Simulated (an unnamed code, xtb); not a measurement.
**Two structures of GaH6NSi2**

Structure X is a singlet given by its coordinates and structure Y is a singlet given by its coordinates. Both are isolated molecules in the gas phase, relaxed with BLYP-D3(BJ)/def2-SVP.

X (Å):

```xyz
10

Ga   -2.0088    3.4364    1.8113
N    -1.8381    1.6382    1.0442
Si   -1.5119    0.2893    2.1298
Si   -2.0181    1.4478   -0.6983
H    -2.5997   -0.7489    2.1054
H    -1.4288    0.8530    3.5255
H    -0.2109   -0.3994    1.8220
H    -3.1686    0.5520   -1.0664
H    -2.2848    2.8173   -1.2692
H    -0.7796    0.8986   -1.3511
```

Close contacts (Å): Ga1–N2 1.96, N2–Si3 1.76, N2–Si4 1.76, Si3–H5 1.50, Si3–H6 1.51, Si3–H7 1.50, Si4–H8 1.50, Si4–H9 1.51, Si4–H10 1.50.

Y (Å):

```xyz
10

Ga   -3.6779    2.4020    2.4181
N    -2.5919    0.8073    2.4078
Si   -1.4546    0.2288    1.1942
Si   -1.4152    1.7814   -0.5913
H    -2.6799    0.1906    3.2313
H    -1.8264   -1.1210    0.6309
H    -0.0476    0.0879    1.7214
H    -2.7786    1.9211   -1.2120
H    -0.4532    1.3391   -1.6569
H    -0.9950    3.1434   -0.1094
```

Close contacts (Å): Ga1–N2 1.93, N2–Si3 1.76, Si3–Si4 2.37, N2–H5 1.03, Si3–H6 1.51, Si3–H7 1.51, Si4–H8 1.50, Si4–H9 1.50, Si4–H10 1.50.

Quicker runs give these differences E(Y) − E(X): GFN2-xTB +23.6 kcal/mol; HF/STO-3G +5.9 kcal/mol (at GFN2-xTB geometries); r2SCAN-D4/def2-SVP +15.5 kcal/mol (at GFN2-xTB geometries).

Problem. Estimate E(Y) − E(X) at the level CCSD(T)/def2-SVP + ΔMP2/def2-TZVPP.

Solution. Calculated at CCSD(T)/def2-SVP + ΔMP2/def2-TZVPP: E(Y) − E(X) = +17.9 kcal/mol, so structure X lies lower.

The same difference at several levels:

| level | geometry | E(Y) − E(X) (kcal/mol) | departure from the last row (kcal/mol) | job, with rough time for the two |
| --- | --- | --- | --- | --- |
| GFN2-xTB | GFN2-xTB | +23.6 | +5.6 | optimisation |
| HF/STO-3G | GFN2-xTB | +5.9 | −12.0 | single point, 5.3 s |
| r2SCAN-D4/def2-SVP | GFN2-xTB | +15.5 | −2.4 | single point, 8.4 s |
| BLYP-D3(BJ)/def2-SVP | BLYP-D3(BJ)/def2-SVP | +13.9 | −4.0 | optimisation, 76 s |
| HF/def2-SVP | BLYP-D3(BJ)/def2-SVP | +19.2 | +1.3 | part of the CCSD(T) run |
| MP2/def2-SVP | BLYP-D3(BJ)/def2-SVP | +19.0 | +1.1 | part of the CCSD(T) run |
| CCSD(T)/def2-SVP | BLYP-D3(BJ)/def2-SVP | +17.3 | −0.6 | single point |
| CCSD(T)/def2-SVP + ΔMP2/def2-TZVPP | BLYP-D3(BJ)/def2-SVP | +17.9 |  | single point, 61 s |

None of the levels shown reverses the order. The largest departure from CCSD(T)/def2-SVP + ΔMP2/def2-TZVPP is that of HF/STO-3G, 12.0 kcal/mol. The last row adds to CCSD(T) the change of the MP2 difference between the two basis sets, here +0.6 kcal/mol.

With harmonic frequencies from BLYP-D3(BJ)/def2-SVP (ideal gas, rigid rotor, one conformer each, 298.15 K, 1 atm): on the last row, ΔE + ΔZPE = +18.1 kcal/mol. A mode under 50 cm⁻¹ makes harmonic enthalpies and free energies unreliable, so none is given.

The correlated steps freeze 20 core orbitals; the filled d shell of Ga is correlated, in a basis made for valence electrons. Programs: unnamed code, xtb 6.7.1; the last row on 2 threads of Arm Neoverse N1 on a shared host.
